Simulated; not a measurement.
# One elementary step

Start structure (SiNH₉O₂, closed shell), relaxed at PBE0-D4/def2-TZVP:

```
13
angstrom
Si -0.9583 -0.0937 0.6696
H 0.4167 0.4680 0.7943
H -1.4282 -0.0888 -0.7368
H -0.9558 -1.4763 1.2145
N -1.9916 1.0156 1.5032
H 1.4509 -0.9776 -1.2771
O 0.9174 -1.7148 -0.9387
H 1.6237 1.1253 -0.7518
O 2.1841 0.7560 -1.4434
H -2.9824 0.9818 1.3211
H -1.8257 1.2134 2.4776
H 0.4646 -2.0765 -1.7029
H 3.0847 0.8677 -1.1295
```

The step: SiNH₅ ([NH2][SiH3]) + H₂O + H₂O → SiNH₅O ([NH2][SiH2][OH]) + H₂O + H₂; bonds formed: Si1–O7, H2–H8, H6–O9; bonds broken: Si1–H2, H6–O7, H8–O9. Computed with an electronic-structure code (basis: def2-TZVPP and def2-QZVPP); correlated methods freeze the cores. Extrapolation: Hartree–Fock as exp(−7.88 √X), correlation as X^−2.97. Energies below are by CCSD(T) at an estimated basis limit (MP2 extrapolated from triple and quadruple zeta, plus CCSD(T) − MP2 in triple zeta).

What are the electronic barrier and the energy of the step, from the start structure to the end structure? (Judge from chemistry; the value comes from the calculation.)

The calculation gives: Barrier 27.85 kcal/mol; step energy -20.45 kcal/mol (downhill); reverse barrier, their difference, 48.30 kcal/mol. Barrier and step energy count from the start structure, the reverse barrier from the end structure.

The saddle point: One imaginary mode of 1177i cm⁻¹.
```csv
pair,start (Å),saddle (Å),end (Å)
Si1–O7,2.96,1.79,1.67
H2–H8,2.07,1.13,0.75
H6–O9,1.89,1.19,0.97
Si1–H2,1.49,1.73,5.04
H6–O7,0.97,1.21,1.98
H8–O9,0.96,1.12,2.50
```

Zero-point energy (harmonic, PBE0-D4): ZPE is 62.11 kcal/mol at the start and 61.03 kcal/mol at the saddle, so the barrier goes from 27.85 to 26.77 kcal/mol.

T1 diagnostic: at most 0.011.

Labels in which every atom is bracketed show which atoms are joined, not bond orders.

For scale, one of the runs: CCSD(T)/def2-TZVPP, 261 basis functions, launched by `dft run in.yaml --threads 8 --pin off --events-out ev --progress --plain --max-ram 19148MiB`. The run took 73 s on 8 CPU threads of an Arm Neoverse V2 (shared host), with 6.4 GiB of host memory at its peak.
